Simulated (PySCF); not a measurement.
Al(H)3(HOMe) (CH7AlO), SMILES CO.[AlH3] (of its parts, which are bonded in the computed structure), neutral, multiplicity 1. Atoms are numbered in the order given.

```xyz
10

Al     1.2056     0.3333     0.4010
H      1.7537    -1.1655     0.4424
H      1.8491     1.3868    -0.6169
H      0.5945     0.9143     1.7644
C     -1.5997    -0.6807    -0.1063
O     -0.4875     0.0527    -0.6415
H     -2.1163    -0.0996     0.6731
H     -1.1842    -1.5948     0.3364
H     -2.2941    -0.9503    -0.9151
H     -0.7769     0.8387    -1.1278
```
Charge 0, spin multiplicity 1.

Coordinates come from a B3LYP-D3(BJ)/def2-SVP optimisation.

Calculation: HF/def2-TZVPD (PySCF).

Mulliken values depend strongly on the basis, most of all with diffuse functions as here. ESP charges are fitted to the potential on shells at 1.4 to 2.0 van der Waals radii. Atomic charges (e):

```tsv
atom	ESP fit	IAO	Mulliken
Al1	0.76	0.67	0.40
H2	-0.31	-0.28	-0.22
H3	-0.34	-0.29	-0.21
H4	-0.34	-0.29	-0.23
C5	-0.12	-0.12	-0.26
O6	?	-0.52	-0.41
H7	?	0.14	0.20
H8	?	0.16	0.18
H9	?	0.14	0.18
H10	?	0.40	0.37
```

Q: Complete the blanks. (An estimate is asked for; the answer gives what the named calculation found.)

A: 
- O6, ESP fit: -0.44
- H7, ESP fit: 0.11
- H8, ESP fit: 0.15
- H9, ESP fit: 0.11
- H10, ESP fit: 0.43
